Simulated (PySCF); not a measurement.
Compound: RuCp(CO)2I, C7H5IO2Ru (singlet state).
Geometry (PBE0-D3(BJ)/def2-SVP, Å), atoms numbered from 1 in this order:
```xyz
16
C7H5IO2Ru angstrom
Ru    -0.041   -0.028   -0.718
C     -1.220    0.118    1.190
C     -0.176    1.103    1.173
C      1.074    0.421    1.134
C      0.810   -0.990    1.131
C     -0.600   -1.161    1.164
H     -2.290    0.311    1.230
H     -0.311    2.183    1.212
H      2.057    0.891    1.140
H      1.551   -1.787    1.115
H     -1.122   -2.116    1.121
C      1.417   -0.108   -1.882
O      2.341   -0.155   -2.553
C     -0.896    1.230   -1.799
O     -1.431    2.032   -2.414
I     -1.199   -1.976   -2.179
```

Level of theory: PBE0-D3(BJ)/def2-SVP geometry optimisation, gas phase, def2 core potentials past Kr in PySCF 2.14.0.

Take the most abundant isotopes and a rigid rotor. The values belong to one conformer.

What are A, B and C (MHz)?

Ia = 599.48, Ib = 1066.90, Ic = 1160.99 u·Å²; 505379 MHz·u·Å²/I gives A = 843.0, B = 473.7, C = 435.3 MHz.

Classify the top.

An asymmetric top: κ = (2 × 473.7 − 843.0 − 435.3)/(843.0 − 435.3) = -0.81.

What does the inertial defect say?

Not planar: Δ = Ic − Ia − Ib = -505.39 u·Å². For a rigid frame Δ = −2 Σ m c², so Σ m c² = 252.70 u·Å² lies off the ab plane: 13.32 from hydrogen and 239.37 from heavier atoms. The atom farthest from that plane is 2.20 Å away.

List the rotational levels J(Ka,Kc) to J = 4 (K).

Above 0(0,0), as E/k:
J = 1: 1(0,1) 0.044, 1(1,1) 0.061, 1(1,0) 0.063
J = 2: 2(0,2) 0.131, 2(1,2) 0.147, 2(1,1) 0.152, 2(2,1) 0.205, 2(2,0) 0.206
J = 3: 3(0,3) 0.261, 3(1,3) 0.275, 3(1,2) 0.286, 3(2,2) 0.336, 3(2,1) 0.337, 3(3,1) 0.430, 3(3,0) 0.430
J = 4: 4(0,4) 0.434, 4(1,4) 0.445, 4(1,3) 0.464, 4(2,3) 0.511, 4(2,2) 0.513, 4(3,2) 0.604, 4(3,1) 0.604, 4(4,1) 0.735, 4(4,0) 0.735

Which lines would a microwave search look for?

The dipole components are |μa| = 5.33 D, |μb| = 1.93 D, |μc| = 0.02 D. Intensities carry the squares of the components, which stand as 1.00 : 0.13 : 0.00 (a : b : c). Some lines, for components of 0.1 D or more:

| type | branch | J(Ka,Kc) | MHz | lower level (cm⁻¹) |
| --- | --- | --- | --- | --- |
| b | Q | 2(1,1) ← 2(0,2) | 449 | 0.091 |
| b | Q | 3(1,2) ← 3(0,3) | 516 | 0.181 |
| a | R | 1(0,1) ← 0(0,0) | 909 | 0.000 |
| b | Q | 3(2,2) ← 3(1,3) | 1282 | 0.191 |
| a | R | 2(1,2) ← 1(1,1) | 1780 | 0.043 |
| b | Q | 4(3,2) ← 4(2,3) | 1952 | 0.355 |
| b | Q | 4(4,0) ← 4(3,1) | 2714 | 0.420 |
| a | R | 3(0,3) ← 2(0,2) | 2716 | 0.091 |
| a | R | 3(2,2) ← 2(2,1) | 2727 | 0.143 |
| a | R | 3(1,2) ← 2(1,1) | 2783 | 0.106 |
| b | R | 3(1,3) ← 2(0,2) | 3001 | 0.091 |
| b | R | 4(0,4) ← 3(1,3) | 3323 | 0.191 |
| a | R | 4(1,3) ← 3(1,2) | 3707 | 0.199 |
| b | R | 3(2,2) ← 2(1,1) | 3835 | 0.106 |
| b | R | 4(2,3) ← 3(1,2) | 4686 | 0.199 |
| b | R | 4(2,2) ← 3(1,3) | 4958 | 0.191 |
| b | R | 4(3,1) ← 3(2,2) | 5587 | 0.234 |
| b | R | 4(4,0) ← 3(3,1) | 6356 | 0.299 |

PBE0-D3(BJ)/def2-SVP frequencies: not computed here. No vibrational averaging or centrifugal distortion is included, and the geometry carries the error of its method. Quadrupole hyperfine structure (127I) is left out.

The PBE0-D3(BJ)/def2-SVP geometry optimisation behind this (16 atoms in its input) took 24 min on one thread of Intel Xeon at 2.5 GHz, with a peak memory of 1.2 GiB. The host was shared, so the time is rough.
